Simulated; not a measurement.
Relaxation path of CH6F2Si2 (intended: SMILES FC[Si@H](F)[SiH3]) (positions of F1 and Si3 exchanged). Level of theory: PBE0/def2-TZVP, restricted.

```xyz
11

F     -0.2941    -0.5406    -0.5945
C     -1.5217     0.6981     0.0716
Si    -1.6326     0.5489     1.4407
F     -0.8097    -2.1020    -0.2216
Si     1.7068    -0.1765     0.3282
H     -1.1735     1.7252    -0.1617
H     -2.5111     0.5270    -0.4000
H     -0.1927    -0.3921    -2.0537
H      2.6735    -1.1510    -0.1987
H      2.1519     1.1864     0.0023
H      1.6032    -0.3234     1.7875
```
Charge 0, spin multiplicity 1.

Energy above the end point at the optimiser's evaluations (trial steps that it rejected included):

```
evaluation  kcal/mol
----------  --------
1             384.81
3             199.71
6             142.05
8             108.33
10             77.30
13             46.63
15             26.95
18             13.09
20              7.40
22              6.56
25              4.30
27              1.46
29              0.52
32              0.10
34              0.03
37              0.01
39              0.00
41              0.00
44              0.00
46              0.00
```

Distances along the way (Å):

```json
[
 {"evaluation": "1", "C2–H8": "2.73", "F1–C2": "1.87", "Si3–H8": "3.89", "F1–H8": "1.47"},
 {"evaluation": "10", "C2–H8": "3.30", "F1–C2": "2.67", "Si3–H8": "3.84", "F1–H8": "0.95"},
 {"evaluation": "19", "C2–H8": "3.48", "F1–C2": "3.49", "Si3–H8": "3.60", "F1–H8": "0.93"},
 {"evaluation": "28", "C2–H8": "2.14", "F1–C2": "3.05", "Si3–H8": "2.64", "F1–H8": "0.95"},
 {"evaluation": "37", "C2–H8": "2.01", "F1–C2": "2.95", "Si3–H8": "2.58", "F1–H8": "0.94"},
 {"evaluation": "46", "C2–H8": "2.01", "F1–C2": "2.95", "Si3–H8": "2.59", "F1–H8": "0.94"}
]
```

Outcome: it ends as a complex of CH5FSi2 + FH (closest contact C2···H8 2.0 Å), SMILES C=[Si](F)[SiH3].F; minimum of the loosely bound pieces (C1). Distances between the pieces and their soft modes are only loosely converged. Another start of this set ends 20.1 kcal/mol lower at this level (the intended structure, SMILES FC[Si@H](F)[SiH3]; C1).
